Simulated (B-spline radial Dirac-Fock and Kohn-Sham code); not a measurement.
# Compton profile of Pu⁴⁺

System: Pu⁴⁺ in the configuration [Rn] 5f3 6d1 (not the ground configuration).

Level of theory: the impulse approximation on Dirac-Fock densities; a radial B-spline solver. pz is in atomic units of momentum; subshell profiles are per electron, for a selection of subshells; open shells are spread over both j values by their weights.

```tsv
pz	J total	J 2p3/2	J 5f7/2	J 6p1/2	J 6d5/2
0	9.479	0.0149	0.158	0.342	0.379
0.14	9.450	0.0149	0.158	0.342	0.379
0.21	9.411	0.0149	0.158	0.341	0.379
0.3	9.336	0.0149	0.158	0.340	0.379
0.44	9.153	0.0149	0.158	0.335	0.376
0.64	8.741	0.0149	0.158	0.315	0.358
0.93	7.882	0.0149	0.157	0.256	0.286
1.3	6.710	0.0149	0.153	0.156	0.154
2	5.306	0.0149	0.128	0.0377	0.0242
2.8	4.294	0.0149	0.0825	0.0209	0.0102
4.1	2.945	0.0148	0.0287	0.0124	0.00629
6	2.088	0.0148	0.00449	0.00235	0.00101
8.6	1.411	0.0147	0.00184	0.00174	0.000669
13	0.7177	0.0141	0.00124	0.000264	0.000161
18	0.3943	0.0127	0.000407	0.000198	5.11e-05
26	0.1810	0.00935	5.58e-05	4.81e-05	3.78e-05
38	0.07162	0.00473	3.55e-06	1.25e-05	9.05e-06
55	0.02630	0.00149	< 1e-6	8.83e-06	< 1e-6
80	0.009317	0.000280	< 1e-6	2.66e-06	< 1e-6
120	0.002894	3.03e-05	< 1e-6	< 1e-6	< 1e-6
```

J(0) = 9.479. The 6p3/2 subshell gives the largest part, 16 %.

Mean momentum ⟨p⟩ by subshell (a.u.): 1s1/2 116, 2s1/2 41.2, 2p1/2 53.4, 2p3/2 42.4, 3s1/2 20.4, 3p1/2 24.2, 3p3/2 20.9, 3d3/2 25.1, 3d5/2 24.2, 4s1/2 10.9, 4p1/2 12.3, 4p3/2 10.9, 4d3/2 12.3, 4d5/2 11.9, 4f5/2 13.0, 4f7/2 12.8, 5s1/2 5.49, 5p1/2 5.92, 5p3/2 5.29, 5d3/2 5.40, 5d5/2 5.21, 5f5/2 4.31, 5f7/2 4.23, 6s1/2 2.45, 6p1/2 2.53, 6p3/2 2.22, 6d3/2 1.93, 6d5/2 1.87.

Values without a named source are computed, but for edge energies of neutral atoms, which are taken from tables.
